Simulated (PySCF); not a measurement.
A species of formula C7H5F2N has this rotational fingerprint, computed with CAM-B3LYP/def2-SVPD in PySCF (dipole) on a GFN2-xTB geometry, gas phase:

- Rotational constants: A = 2157, B = 1258, C = 807.6 MHz
- Dipole components: |μa| = 0.87 D, |μb| = 1.63 D, |μc| = 1.26 D
- Inertial defect: -10.38 u·Å²
- κ: -0.33

Task: Which structure is it? (One computed conformer of each.)
A. `[CH:1]#[C:2][C@@H:3]1[C@H:4]([C:5]#[N:6])[C@H:7]1[CH:8]([F:9])[F:10]` with C4–C7–C8–F9 37°
B. `[CH2:1]=[N:2][c:3]1[cH:4][cH:5][cH:6][c:7]([F:8])[c:9]1[F:10]` with C1–N2–C3–C4 132°

Result: B. It is C=Nc1cccc(F)c1F, an asymmetric top, point group C1. The candidates at the same level (rigid rotor, commonest isotopes):

| SMILES | A (MHz) | B (MHz) | C (MHz) | μa (D) | μb (D) | μc (D) | Δ (u·Å²) | point group | rotor |
| --- | --- | --- | --- | --- | --- | --- | --- | --- | --- |
| C#C[C@@H]1[C@H](C#N)[C@H]1C(F)F | 2041 | 898.6 | 710.8 | 1.29 | 3.65 | 0.26 | -98.99 | C1 | asymmetric top |
| C=Nc1cccc(F)c1F | 2157 | 1258 | 807.6 | 0.87 | 1.63 | 1.26 | -10.38 | C1 | asymmetric top |

`C#C[C@@H]1[C@H](C#N)[C@H]1C(F)F` has B 29 % too low. No structure here is proved a minimum.

Timing: of two timed runs behind this (TDDFT CAM-B3LYP/def2-SVPD; inputs of 15 atoms), the shorter needed 72 s of wall time and the longer 3.5 min, on one thread of Arm Neoverse V1 or Intel Xeon at 2.5 GHz. The hosts were shared with other jobs, which can slow a run.
